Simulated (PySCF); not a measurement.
C4H7N2P.
Atom-mapped SMILES: `[CH3:1][CH2:2][c:3]1[nH:4][n:5][cH:6][p:7]1` (hydrogens: H8, H9, H10 on C1; H11, H12 on C2; H13 on N4; H14 on C6)

Computed, not measured: PySCF, PBE0-D3(BJ)/def2-SVP geometry optimisation, gas phase.

(1) What internal coordinates does the optimisation give?

Answers

(1) 
```csv
bond,length (Å)
C1–C2,1.528
C2–C3,1.496
C3–N4,1.349
N4–N5,1.326
N5–C6,1.316
C6–P7,1.772
C3–P7,1.740
"C1–H8, C1–H9, C1–H10",1.100
"C2–H11, C2–H12",1.102
N4–H13,1.015
C6–H14,1.093
```

Bonds in one row agree within 0.01 Å and their mean is given. A selection of angles:
```csv
angle,degrees
C2–C1–H8,111.5
H8–C1–H9,107.9
C1–C2–C3,113.2
C1–C2–H11,109.7
C3–C2–H11,108.4
C3–C2–H12,109.3
H11–C2–H12,106.0
C2–C3–N4,119.9
C2–C3–P7,129.9
N4–C3–P7,110.2
C3–N4–N5,118.9
C3–N4–H13,124.0
N5–N4–H13,117.1
N4–N5–C6,108.4
N5–C6–P7,116.4
N5–C6–H14,117.6
P7–C6–H14,126.0
C3–P7–C6,86.1
```

Torsions: C1–C2–C3–N4 -81° (synclinal). The mirror-image conformer, all signs reversed, is as good.

N5 (pyridine-type nitrogen) is bent (angle 108.4°). P7 (phosphorus bonded to 2 C) is bent (angle 86.1°). The 5-membered ring C3–N4–N5–C6–P7 has internal angles of 86.1° to 118.9°; it is planar, 0.00 Å rms from its mean plane, widest ring torsion 1°. The C–N distances run from 1.316 Å (N5–C6, aromatic) to 1.349 Å (C3–N4, aromatic), a spread of 0.033 Å. The 2 C–C bonds span 1.496 Å (C2–C3, drawn single) to 1.528 Å (C1–C2, drawn single), a spread of 0.032 Å. The 2 C–P bonds span 1.740 Å (C3–P7, aromatic) to 1.772 Å (C6–P7, aromatic), a spread of 0.032 Å. N4 (pyrrole-type nitrogen) is planar (angles 124.0°, 118.9° and 117.1°, sum 360.0°, 0.00 Å off the plane of its three neighbours).

Point group: C1 (no symmetry element, even within 0.4 Å). Not checked by PBE0-D3(BJ)/def2-SVP frequencies. One conformer, not necessarily the lowest.

The PBE0-D3(BJ)/def2-SVP geometry optimisation behind this (14 atoms in its input) needed 28 s of wall time on one thread of Arm Neoverse V1, with a peak memory of 0.6 GiB. The host was shared, so the time is rough.
